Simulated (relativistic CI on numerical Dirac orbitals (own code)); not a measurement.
Cn64+: computed level list

Computed by Dirac-Coulomb-Breit CI, orbitals from a KLI potential per configuration, QED by a radiative potential, unscaled Slater integrals (own radial code, finite nucleus).

Configuration list (outside the closed core [Ar] 3d10): 4s²4p⁶4d¹⁰4f², 4s²4p⁶4d⁹4f³, 4s²4p⁵4d¹⁰4f³, 4s²4p⁶4d¹⁰4f5s, 4s²4p⁶4d¹⁰4f5p, 4s²4p⁶4d¹⁰5s², 4s4p⁶4d¹⁰4f³, 4s²4p⁶4d⁹4f²5s, 4s²4p⁶4d¹⁰5s5p, 4s²4p⁶4d¹⁰4f5d, 4s²4p⁶4d⁹4f²5p, 4s²4p⁶4d¹⁰4f5f, 4s²4p⁶4d¹⁰4f5g, 4s²4p⁶4d¹⁰5p5d, 4s²4p⁵4d¹⁰4f²5s, 4s²4p⁶4d¹⁰4f6s, 4s²4p⁶4d¹⁰4f6p, 4s²4p⁶4d¹⁰4f6d, 4s²4p⁶4d¹⁰4f6g, 4s4p⁶4d¹⁰4f5s², 4s²4p⁶4d¹⁰4f7s, 4s²4p⁶4d¹⁰5s5d, 4s²4p⁶4d⁹5s²5d, 4s²4p⁶4d¹⁰5p², 4s²4p⁶4d⁹5s5p², 4s²4p⁶4d¹⁰5d², 4s²4p⁶4d⁹5s5d². Double excitations out of closed p, d and f shells are left out; levels of such configurations are missing from the list, as are those of other unlisted configurations, and high levels can miss mixing partners.

The lowest level is 4s²4p⁶4d¹⁰4f² ³H4, with 78 % of that term; Hund's rules for 4s²4p⁶4d¹⁰4f² give ³H with J = 4, in agreement.

| No. | Configuration | Term | J | E (eV) | % | Next component (%) | Lifetime (s) | jj configuration (%) |
| --- | --- | --- | --- | --- | --- | --- | --- | --- |
| 1 | 4s²4p⁶4d¹⁰4f² | ³H | 4 | 0.000 | 78 | 20 ¹G |  | 4f5/2^2 (100) |
| 2 | 4s²4p⁶4d¹⁰4f² | ³F | 2 | 6.784 | 64 | 31 ¹D | 2.89e+01 | 4f5/2^2 (99) |
| 3 | 4s²4p⁶4d¹⁰4f² | ³P | 0 | 24.524 | 68 | 32 ¹S | 6.21e-02 | 4f5/2^2 (99) |
| 4 | 4s²4p⁶4d¹⁰4f² | ³H | 5 | 44.899 | 100 |  | 1.03e-06 | 4f5/2 4f7/2 (100) |
| 5 | 4s²4p⁶4d¹⁰4f² | ¹G | 4 | 48.161 | 43 | 38 ³F | 3.18e-06 | 4f5/2 4f7/2 (100) |
| 6 | 4s²4p⁶4d¹⁰4f² | ³F | 3 | 48.788 | 100 |  | 1.50e-06 | 4f5/2 4f7/2 (100) |
| 7 | 4s²4p⁶4d¹⁰4f² | ¹I | 6 | 56.699 | 74 | 26 ³H | 1.97e-04 | 4f5/2 4f7/2 (98) |
| 8 | 4s²4p⁶4d¹⁰4f² | ³P | 2 | 57.155 | 52 | 27 ³F | 1.89e-06 | 4f5/2 4f7/2 (99) |
| 9 | 4s²4p⁶4d¹⁰4f² | ³P | 1 | 62.203 | 100 |  | 2.25e-06 | 4f5/2 4f7/2 (100) |
| 10 | 4s²4p⁶4d¹⁰4f² | ³H | 6 | 93.672 | 74 | 26 ¹I | 8.62e-07 | 4f7/2^2 (98) |
| 11 | 4s²4p⁶4d¹⁰4f² | ³F | 4 | 94.832 | 59 | 38 ¹G | 8.39e-07 | 4f7/2^2 (100) |
| 12 | 4s²4p⁶4d¹⁰4f² | ¹D | 2 | 104.467 | 48 | 43 ³P | 8.01e-07 | 4f7/2^2 (99) |
| 13 | 4s²4p⁶4d¹⁰4f² | ¹S | 0 | 122.077 | 68 | 32 ³P | 5.21e-07 | 4f7/2^2 (99) |
| 14 | 4s²4p⁶4d⁹4f³ | ³G° | 4 | 393.112 | 22 | 21 ⁵H° | 1.56e-10 | 4d5/2^5 4f5/2^3 (98) |
| 15 | 4s²4p⁶4d⁹4f³ | ⁵H° | 3 | 394.950 | 35 | 25 ³G° | 1.07e-10 | 4d5/2^5 4f5/2^3 (95) |
| 16 | 4s²4p⁶4d⁹4f³ | ⁵G° | 2 | 396.105 | 62 | 32 ³F° | 2.07e-10 | 4d5/2^5 4f5/2^3 (96) |
| 17 | 4s²4p⁶4d⁹4f³ | ³H° | 5 | 396.768 | 23 | 21 ³I° | 1.13e-10 | 4d5/2^5 4f5/2^3 (98) |
| 18 | 4s²4p⁶4d⁹4f³ | ³L° | 7 | 399.424 | 34 | 21 ³K° | 1.67e-08 | 4d5/2^5 4f5/2^3 (99) |
| 19 | 4s²4p⁶4d⁹4f³ | ³K° | 6 | 399.567 | 25 | 22 ³I° | 1.32e-08 | 4d5/2^5 4f5/2^3 (99) |
| 20 | 4s²4p⁶4d⁹4f³ | ³D° | 2 | 401.072 | 29 | 18 ³P° | 1.07e-10 | 4d5/2^5 4f5/2^3 (97) |
| 21 | 4s²4p⁶4d⁹4f³ | ³P° | 1 | 403.789 | 27 | 20 ⁵D° | 8.48e-11 | 4d5/2^5 4f5/2^3 (97) |
| 22 | 4s²4p⁶4d⁹4f³ | ³G° | 4 | 406.103 | 27 | 18 ³F° | 5.71e-10 | 4d5/2^5 4f5/2^3 (98) |
| 23 | 4s²4p⁶4d⁹4f³ | ³F° | 3 | 408.672 | 26 | 23 ³D° | 3.95e-10 | 4d5/2^5 4f5/2^3 (97) |
| 24 | 4s²4p⁶4d⁹4f³ | ⁵D° | 0 | 412.267 | 47 | 47 ³P° | 1.34e-09 | 4d5/2^5 4f5/2^3 (96) |
| 25 | 4s²4p⁶4d⁹4f³ | ³F° | 3 | 418.012 | 24 | 17 ⁵G° | 9.55e-10 | 4d5/2^5 4f5/2^3 (96) |
| 26 | 4s²4p⁶4d⁹4f³ | ³H° | 5 | 418.756 | 25 | 18 ³I° | 2.65e-09 | 4d5/2^5 4f5/2^3 (97) |
| 27 | 4s²4p⁶4d⁹4f³ | ³P° | 1 | 420.380 | 24 | 20 ⁵D° | 2.02e-10 | 4d5/2^5 4f5/2^3 (95) |
| 28 | 4s²4p⁶4d⁹4f³ | ³D° | 2 | 421.915 | 22 | 15 ⁵F° | 2.27e-09 | 4d5/2^5 4f5/2^3 (95) |
| 29 | 4s²4p⁶4d⁹4f³ | ³G° | 4 | 422.865 | 23 | 20 ³H° | 2.01e-09 | 4d5/2^5 4f5/2^3 (97) |
| 30 | 4s²4p⁶4d⁹4f³ | ⁵H° | 5 | 435.433 | 39 | 16 ⁵G° | 3.84e-10 | 4d5/2^5 4f5/2^2 4f7/2 (98) |
| 31 | 4s²4p⁶4d⁹4f³ | ³F° | 4 | 438.430 | 22 | 15 ⁵D° | 1.74e-10 | 4d5/2^5 4f5/2^2 4f7/2 (98) |
| 32 | 4s²4p⁶4d⁹4f³ | ⁵L° | 8 | 439.030 | 46 | 29 ³L° | 1.08e-06 | 4d5/2^5 4f5/2^2 4f7/2 (99) |
| 33 | 4s²4p⁶4d⁹4f³ | ⁵I° | 6 | 439.063 | 38 | 21 ⁵H° | 7.28e-11 | 4d5/2^5 4f5/2^2 4f7/2 (97) |
| 34 | 4s²4p⁶4d⁹4f³ | ⁵G° | 3 | 439.364 | 25 | 18 ⁵D° | 1.53e-10 | 4d5/2^5 4f5/2^2 4f7/2 (98) |
| 35 | 4s²4p⁶4d⁹4f³ | ³H° | 4 | 439.930 | 37 | 34 ⁵G° | 5.48e-11 | 4d5/2^5 4f5/2^2 4f7/2 (96) |
| 36 | 4s²4p⁶4d⁹4f³ | ⁵G° | 3 | 440.107 | 32 | 18 ⁵F° | 4.55e-11 | 4d5/2^5 4f5/2^2 4f7/2 (97) |
| 37 | 4s²4p⁶4d⁹4f³ | ⁵K° | 7 | 440.511 | 41 | 18 ³I° | 2.38e-09 | 4d5/2^5 4f5/2^2 4f7/2 (99) |
| 38 | 4s²4p⁶4d⁹4f³ | ³I° | 5 | 442.708 | 31 | 24 ³G° | 1.02e-10 | 4d5/2^5 4f5/2^2 4f7/2 (99) |
| 39 | 4s²4p⁶4d⁹4f³ | ⁵D° | 2 | 444.233 | 32 | 22 ⁵P° | 4.63e-11 | 4d5/2^5 4f5/2^2 4f7/2 (96) |
| 40 | 4s²4p⁶4d⁹4f³ | ³F° | 3 | 444.709 | 31 | 19 ³D° | 4.55e-11 | 4d5/2^5 4f5/2^2 4f7/2 (96) |
| 41 | 4s²4p⁶4d⁹4f³ | ³H° | 4 | 444.954 | 27 | 22 ¹G° | 7.72e-11 | 4d5/2^5 4f5/2^2 4f7/2 (97) |
| 42 | 4s²4p⁶4d⁹4f³ | ³M° | 9 | 444.996 | 35 | 22 ¹M° | 7.11e-04 | 4d5/2^5 4f5/2^2 4f7/2 (98) |
| 43 | 4s²4p⁶4d⁹4f³ | ³H° | 6 | 445.526 | 30 | 28 ³K° | 4.94e-10 | 4d5/2^5 4f5/2^2 4f7/2 (99) |
| 44 | 4s²4p⁶4d⁹4f³ | ⁵G° | 5 | 445.690 | 30 | 19 ³H° | 1.05e-10 | 4d5/2^5 4f5/2^2 4f7/2 (97) |
| 45 | 4s²4p⁶4d⁹4f³ | ³F° | 2 | 446.468 | 27 | 14 ⁵S° | 1.17e-10 | 4d5/2^5 4f5/2^2 4f7/2 (98) |

Energies count from the lowest computed level; ° marks odd parity; lifetimes are radiative, by E1, M1, E2, M2, E3 decay to levels of this space only. Filled j subshells are mostly left out of the jj labels.

The mean weight of the leading LS term, summed over parents, in these 45 levels is 43 %, and that of the leading jj configuration (from the same eigenvectors) 98 %, so jj coupling describes them better and the LS labels are nominal.

At this charge energies of transitions that change n are usually good to better than 1 %, and those within a shell (Δn = 0) to a few per cent.

LS names give the leading component of a level, which can be under half, so a name can repeat, a term be missing and a line seem to break the LS rules.

Time and hardware: the run behind this took 2.2 s (wall time) on one thread of Intel Xeon 6975P-C (Granite Rapids). The host was shared with other jobs.
